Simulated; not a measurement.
Isoelectronic series with 13 electrons, each ion in its NIST ground configuration. Method: scalar-relativistic Kohn-Sham, BLYP, spin-polarised, spherical densities, finite nucleus; open shells are filled with parallel spins first (spin-orbit coupling, left out, can overturn this in heavy ions); Fermi nuclear charge, rms radius of each element as measured or else 0.836 A^(1/3) + 0.57 fm; computed with a radial shooting solver on a logarithmic mesh with Libxc functionals. Total energies (hartree) and orbital eigenvalues (eV):

| ion | configuration | E (hartree) | 3p up | 3s down | 3s up | 2p down |
|---|---|---|---|---|---|---|
| Al | [Ne] 3s2 3p1 | -242.84051 | -2.7670 | -7.2424 | -7.8522 | -69.4801 |
| Ar5+ | [Ne] 3s2 3p1 | -521.44520 | -82.8489 | -97.2274 | -99.3684 | -319.8664 |
| V10+ | [Ne] 3s2 3p1 | -910.77212 | -242.5725 | -267.3206 | -270.7892 | -745.7097 |
| Ni15+ | [Ne] 3s2 3p1 | -1412.09373 | -479.5299 | -515.7557 | -520.4863 | -1344.783 |
| As20+ | [Ne] 3s2 3p1 | -2027.28210 | -793.8004 | -843.3236 | -849.2852 | -2117.960 |
| Sr25+ | [Ne] 3s2 3p1 | -2758.71927 | -1185.976 | -1251.520 | -1258.699 | -3066.912 |
| Tc30+ | [Ne] 3s2 3p1 | -3609.31651 | -1656.921 | -1742.353 | -1750.745 | -4193.827 |
| Cd35+ | [Ne] 3s2 3p1 | -4582.57292 | -2207.719 | -2318.336 | -2327.945 | -5501.350 |
| I40+ | [Ne] 3s2 3p1 | -5682.65330 | -2839.654 | -2982.538 | -2993.372 | -6992.561 |
| Ce45+ | [Ne] 3s2 3p1 | -6914.4787 | -3554.209 | -3738.652 | -3750.726 | -8670.979 |
| Eu50+ | [Ne] 3s2 3p1 | -8283.8265 | -4353.076 | -4591.096 | -4604.426 | -10540.57 |
| Er55+ | [Ne] 3s2 3p1 | -9797.5825 | -5238.155 | -5545.182 | -5559.788 | -12605.78 |
| Ta60+ | [Ne] 3s2 3p1 | -11463.8654 | -6211.573 | -6607.270 | -6623.176 | -14871.49 |
| Pt65+ | [Ne] 3s2 3p1 | -13292.3396 | -7275.695 | -7785.026 | -7802.256 | -17343.15 |
| Bi70+ | [Ne] 3s2 3p1 | -15294.5281 | -8433.135 | -9087.716 | -9106.297 | -20026.68 |
| Ra75+ | [Ne] 3s2 3p1 | -17484.0746 | -9686.787 | -10526.52 | -10546.48 | -22928.61 |

Timing: 16 timed runs behind this needed 0.16 to 0.27 s of wall time each (median 0.17 s), on one thread (processor not recorded).
